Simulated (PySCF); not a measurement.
CH5AlO2S, SMILES [SH][Al]([O]C)[OH]. Heavy atoms are numbered as in [Al:1]([OH:2])([O:4][CH3:5])[SH:9]. Hydrogens are named by the atom that carries them.

Geometry: r2SCAN-D4/def2-SVP. The structure was generated by enumeration; whether it is a known compound was not checked. Other conformers were not sampled.

Computed with CAM-B3LYP/def2-TZVP in PySCF.

ESP charges are fitted to the potential on shells at 1.4 to 2.0 van der Waals radii. Atomic charges (e), one atom of each kind:

```json
[
 {"atom": "Al1", "Löwdin": "-0.36", "meta-Löwdin": "1.09", "ESP fit": "0.90", "Mulliken": "0.57", "IAO": "1.20"},
 {"atom": "O2 (OH)", "Löwdin": "-0.13", "meta-Löwdin": "-0.78", "ESP fit": "-0.81", "Mulliken": "-0.54", "IAO": "-0.83"},
 {"atom": "H on O2", "Löwdin": "0.19", "meta-Löwdin": "0.35", "ESP fit": "0.43", "Mulliken": "0.32", "IAO": "0.37"},
 {"atom": "O4", "Löwdin": "(withheld)", "meta-Löwdin": "-0.64", "ESP fit": "-0.41", "Mulliken": "-0.34", "IAO": "-0.68"},
 {"atom": "C5 (CH3)", "Löwdin": "-0.36", "meta-Löwdin": "-0.09", "ESP fit": "-0.22", "Mulliken": "-0.18", "IAO": "-0.17"},
 {"atom": "H on C5", "Löwdin": "(withheld)", "meta-Löwdin": "0.11", "ESP fit": "0.10", "Mulliken": "0.11", "IAO": "0.13"},
 {"atom": "S9 (SH)", "Löwdin": "(withheld)", "meta-Löwdin": "-0.36", "ESP fit": "-0.43", "Mulliken": "-0.33", "IAO": "-0.39"},
 {"atom": "H on S9", "Löwdin": "(withheld)", "meta-Löwdin": "0.12", "ESP fit": "0.20", "Mulliken": "0.16", "IAO": "0.11"}
]
```

**Question.** Fill in the missing entries. (Estimate from the structure and the level; the computed values follow.)

**Answer.** 
- O4, Löwdin: 0.07
- H on C5, Löwdin: 0.11
- S9 (SH), Löwdin: 0.19
- H on S9, Löwdin: 0.08
